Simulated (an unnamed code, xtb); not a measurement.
# Relaxing a trial structure of C2HFSn

The starting geometry of this gas-phase singlet has its atoms placed at random.

```xyz
5

C    -0.5819   -0.7077    0.5059
C     0.0729    0.7220    1.1172
F    -0.3921   -0.2475   -1.7953
Sn    1.4620   -0.9621   -1.0555
H     0.6904   -0.8278    0.2126
```

Task: One run relaxed it with r2SCAN-D4/def2-SVP. What is a likely outcome?

Result: It ends as `C#[C][Sn][F]`. Distances that change by over a tenth: C1–C2 (1.69 → 1.23 Å), C1–Sn4 (2.58 → 3.38 Å), C1–H5 (1.31 → 1.08 Å). Contacts that open: Sn4–H5 (1.49 → 4.45 Å). Contacts that close: C2–Sn4 (3.08 → 2.16 Å).

The energy falls by 8.86 eV over 27 steps:

```
step  E − E(last) (eV)
   1             8.861
   4             3.910
   7             2.260
  10             1.680
  13             1.351
  15             1.169
  18             0.379
  21             0.052
  24             0.005
  27             0.000
```

Final geometry (Å):

```yaml
atoms:
  - { symbol: C, position_ang: [0.3807, -0.6796, 1.2530] }
  - { symbol: C, position_ang: [0.4981, -0.4295, 0.0562] }
  - { symbol: F, position_ang: [-0.8658, -0.0403, -2.6290] }
  - { symbol: Sn, position_ang: [0.9881, 0.0276, -1.9942] }
  - { symbol: H, position_ang: [0.2502, -0.9012, 2.2989] }
```

From the same start GFN2-xTB reaches the same bonding as this run.

From so rough a start the end depends on the optimiser's path, so another program may land elsewhere. The end wasn't checked by frequencies. Atoms past krypton carry core potentials, without spin–orbit terms. Run with the unnamed code, 2.3 min on 1 thread of AMD EPYC (Zen 3), on a shared host.
